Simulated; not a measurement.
`O=C/C=C\O` and `B/C=C/O` differ in one atom or group (the configuration at the double bond changes too).

PBE0-D4/def2-TZVP geometries, multiplicity 1. Each molecule was computed in one conformer, which needn't be the lowest.

```tsv
property	`O=C/C=C\O`
LUMO energy (B3LYP/def2-TZVPP) / eV	-2.00
HOMO–LUMO gap (PBE0/def2-TZVPP) / eV	5.69
HOMO–LUMO gap (ωB97M-V/def2-TZVPP) / eV	10.01
HOMO energy (PBE/def2-TZVPP) / eV	-6.20
LUMO energy (PBE/def2-TZVPP) / eV	-2.71
HOMO–LUMO gap (B3LYP/def2-TZVPP) / eV	5.26
```

(1) Give the same properties after the change, and the shifts. (Best estimate.)

## Answers

(1) Computed: 
```json
{"property": "LUMO energy (B3LYP/def2-TZVPP) / eV", "`B/C=C/O`": "-1.67", "shift": "0.33"}
{"property": "HOMO–LUMO gap (PBE0/def2-TZVPP) / eV", "`B/C=C/O`": "6.14", "shift": "0.45"}
{"property": "HOMO–LUMO gap (ωB97M-V/def2-TZVPP) / eV", "`B/C=C/O`": "10.30", "shift": "0.29"}
{"property": "HOMO energy (PBE/def2-TZVPP) / eV", "`B/C=C/O`": "-6.53", "shift": "-0.33"}
{"property": "LUMO energy (PBE/def2-TZVPP) / eV", "`B/C=C/O`": "-2.41", "shift": "0.30"}
{"property": "HOMO–LUMO gap (B3LYP/def2-TZVPP) / eV", "`B/C=C/O`": "5.70", "shift": "0.44"}
```

With PBE0 the HOMO falls by 0.14 eV and the LUMO rises by 0.30 eV, so the gap widens by about 0.44 eV. PBE moves the HOMO by -0.33 eV and ωB97M-V by -0.18 eV.

B3LYP here is the variant with VWN-RPA as its local correlation; programs differ in this.

Positive LUMOs are unbound, so they and the gaps depend on the basis.

Wall-clock times of runs on species here (9 atoms): PBE0-D4/def2-TZVPP single point (2 runs), 1.8 to 2.3 s each; B97M-V/def2-TZVPP single point, 5.5 s; wB97M-V/def2-TZVPP single point (2 runs), 6 to 6.5 s each; PBE0-D4/def2-TZVP relaxation (2 runs), 17 to 21 s each; PBE0-D4/def2-TZVP vibrational analysis, 84 s. They ran on 2 threads of AMD EPYC 7R13 (where recorded). Some hosts were shared, so the times are rough. The program was a development build.
